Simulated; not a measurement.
Fm III, 98 electrons, occupied as [Hg] 5f12 6p5.75 7s0.25 (fractional occupations, a model configuration).

All-electron calculation, Dirac Kohn-Sham, PBE, spin-unpolarised, spherical densities, finite nucleus; open shells fill j = l - 1/2 first; Fermi nuclear charge, rms radius 5.89 fm (estimated from 0.836 A^(1/3) + 0.57 fm). Program: a radial shooting solver on a logarithmic mesh with Libxc functionals.

Energy parts (hartree):
total: -34880.3157
kinetic: 44889.9182
electron-nucleus: -92014.2377
Hartree: 12804.5387
exchange-correlation: -560.5349

Orbitals (lengths in bohr, moments of r in powers of bohr):
orbital  occ.  eigenvalue (hartree)   <1/r>
1s1/2       2             -5224.004   143.4
2s1/2       2             -1008.437   37.02
2p1/2       2             -976.8366   37.10
2p3/2       4             -761.9928   25.12
3s1/2       2             -261.5091   13.32
3p1/2       2             -246.6988   13.26
3p3/2       4             -196.1254   10.07
3d3/2       4             -172.7720   9.977
3d5/2       6             -163.0537   9.396
4s1/2       2             -70.09225   5.717
4p1/2       2             -63.17054   5.613
4p3/2       4             -49.44267   4.524
4d3/2       4             -38.50158   4.352
4d5/2       6             -36.06400   4.147
4f5/2       6             -21.64627   3.908
4f7/2       8             -20.96930   3.832
5s1/2       2             -16.49177   2.595
5p1/2       2             -13.62628   2.484
5p3/2       4             -10.07514   2.066
5d3/2       4              -5.87772   1.846
5d5/2       6              -5.35302   1.763
6s1/2       2              -2.76198   1.075
6p1/2       2              -1.91098  0.9530
6p3/2    3.75              -1.36715  0.7713
5f5/2       6              -0.79150   1.235
5f7/2       6              -0.71902   1.193
7s1/2    0.25              -0.59527  0.3906
6d3/2       0              -0.51929  0.4965
6d5/2       0              -0.48913  0.4676
7p1/2       0              -0.43516  0.3257
7p3/2       0              -0.37156  0.2841

The highest occupied level is 7s1/2 at -16.198 eV. The density falls to 0.001 e/bohr^3 at r = 3.70 bohr. Summed over all electrons, <r^2> = 54.46 bohr^2, which gives a Langevin (diamagnetic) susceptibility term of -43.1 x 10^-6 cm^3/mol.

Run time: the run behind this took 0.3 s of wall time on one thread (processor not recorded).
